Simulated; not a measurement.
Reaction (redistribution): `[NH2][Al]([F])[Cl]` + `NC=[Se]` → `[NH2][AlH][Cl]` + `NC(F)=[Se]`

Computed with an electronic-structure code on PBE0-D4/def2-TZVP structures; ΔE is electronic, products minus reactants. CBS: MP2 limit from def2 TZ/QZ plus the TZ coupled-cluster correction, frozen cores. DFT in def2-TZVPP. For Se outer-core shells are correlated without core-valence functions, which leaves a few kJ/mol of doubt a bond. Scalar relativity is left out up to krypton. Each species was taken in one conformer, which may not be the lowest.

`[NH2][Al]([F])[Cl]`:

Cartesian coordinates in Å:
```
N -0.847 -0.042 -0.531
Al 0.574 0.016 0.481
F 0.429 -0.170 2.105
Cl 2.464 0.317 -0.333
H -1.784 -0.185 -0.192
H -0.836 0.064 -1.531
```

`NC=[Se]`:

Z-matrix (Å, degrees):
```
N
C 1 1.328
H 1 1.008 2 119.3
H 1 1.006 2 121.8 3 -180.0
Se 2 1.780 1 126.0 3 -0.0
H 2 1.089 1 113.4 3 180.0
```

`[NH2][AlH][Cl]`:

Cartesian coordinates in Å:
```
N 0.889 0.401 -0.175
Al -0.728 -0.263 -0.005
Cl -1.195 -1.228 1.799
H 1.221 0.883 -0.995
H 1.610 0.354 0.526
H -1.796 -0.147 -1.150
```

`NC(F)=[Se]`:

```xyz
6

N    -0.353   -0.639    0.194
C     0.290    0.484   -0.104
F     1.076    0.839    0.908
Se    0.184    1.438   -1.597
H    -0.211   -1.094    1.081
H    -0.986   -1.029   -0.481
```

```json
{"level": "revPBE-D4", "ΔE (kJ/mol)": "213.9"}
{"level": "HF/def2-TZVPP", "ΔE (kJ/mol)": "232.5"}
```

(1) What does CCSD(T)/CBS give? (An estimate is asked.)

Largest T1 diagnostic among the species: 0.017.

## Answers

(1) The program gave: +239.4 kJ/mol. The listed levels differ from it by -25.5, -6.9 kJ/mol.

From PBE to PBE0 (25 % exact exchange), in def2-TZVPP and without D4, ΔE moves by +5.8 kJ/mol. At CCSD(T), def2-SVP lies −19.4 kJ/mol from the extrapolated value and def2-TZVPP −4.9 kJ/mol.

CCSD(T)/CBS has its own doubt, a few kJ/mol and more with outer-core shells, so smaller differences from it don't rank the levels.

Wall times of runs on species here (6 atoms): revPBE-D4/def2-TZVPP single point (4 runs), 1.4 to 9 s each; CCSD(T)/def2-SVP single point (4 runs), 0.5 to 4.4 s each; PBE-D4/def2-TZVPP single point (4 runs), 0.9 to 2.2 s each; PBE0-D4/def2-TZVP relaxation (4 runs), 14 to 74 s each; CCSD(T)/def2-TZVPP single point (4 runs), 6 to 71 s each; PBE0-D4/def2-TZVP vibrational analysis (4 runs), 23 to 86 s each. They ran on 2 threads of Arm Neoverse V1 (where recorded). Some hosts were shared, so the times are rough. The program was a development build.
